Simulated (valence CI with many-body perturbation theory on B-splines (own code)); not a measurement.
# Missing levels of Th⁵⁷⁺

Calculated by configuration interaction combined with many-body perturbation theory (CI+MBPT): five valence electrons over a frozen Dirac-Fock core [Ar] 3d10, radial functions for each j: 9 s, 9 p, 8 d, 6 f, 3 g, 1 h, with the one-electron correlation potential Σ1, the two-electron term Σ2, the three-electron term Σ3, Breit, model QED; selected CI, second order for the rest (own B-spline code, finite nucleus).

No measured spectrum was set against this ion. As an estimate, large intervals hold to a few tenths of a per cent, small ones and those within an open d or f shell to about a per cent. Among the levels kept, up to 350 cm⁻¹ of a level comes from second order outside the variational space, and about a tenth of that is noise between levels of different J, which matters for small intervals.

```tsv
Level	E (eV)
(4s^2 4p1/2^2 4p3/2) J=3/2	0.00
(4s^2 4p1/2^2 4d3/2) J=3/2	?
(4s^2 4p1/2 4p3/2^2) J=3/2	266.02
(4s^2 4p1/2 4p3/2^2) J=5/2	273.07
(4s^2 4p1/2^2 4d5/2) J=5/2	278.75
(4s^2 4p1/2 4p3/2^2) J=1/2	282.24
(4s 4p1/2^2 4p3/2^2) J=5/2	?
(4s 4p1/2^2 4p3/2^2) J=1/2	429.24
(4s 4p1/2^2 4p3/2^2) J=3/2	?
(4s^2 4p1/2 4p3/2 4d3/2) J=5/2 [a]	?
(4s^2 4p1/2 4p3/2 4d3/2) J=3/2 [a]	?
(4s^2 4p1/2 4p3/2 4d3/2) J=1/2 [a]	478.31
(4s^2 4p1/2 4p3/2 4d3/2) J=7/2	484.58
(4s^2 4p1/2 4p3/2 4d3/2) J=5/2 [b]	504.10
(4s^2 4p1/2 4p3/2 4d3/2) J=3/2 [b]	506.78
(4s^2 4p1/2 4p3/2 4d3/2) J=1/2 [b]	507.90
(4s^2 4p1/2^2 4f5/2) J=5/2	?
(4s^2 4p1/2^2 4f7/2) J=7/2	532.32
(4s^2 4p1/2 4p3/2 4d5/2) J=7/2 [a]	533.61
(4s^2 4p1/2 4p3/2 4d5/2) J=9/2	541.71
```

Levels are named by their leading jj configuration (3d3/2^4 stands for four electrons in 3d with j = 3/2), which in mixed levels can hold well under half, so a name can repeat and another be missing. Letters in brackets count levels of one name in rising energy.

Question: The levels stand in rising order. What does the calculation give for the missing energies?

Answer: (4s^2 4p1/2^2 4d3/2) J=3/2 212.56; (4s 4p1/2^2 4p3/2^2) J=5/2 408.97; (4s 4p1/2^2 4p3/2^2) J=3/2 431.21; (4s^2 4p1/2 4p3/2 4d3/2) J=5/2 [a] 477.17; (4s^2 4p1/2 4p3/2 4d3/2) J=3/2 [a] 478.24; (4s^2 4p1/2^2 4f5/2) J=5/2 512.36.

Time and hardware: the run behind this took 4 min of wall time on one thread of Arm Neoverse V1. The host was shared with other jobs.
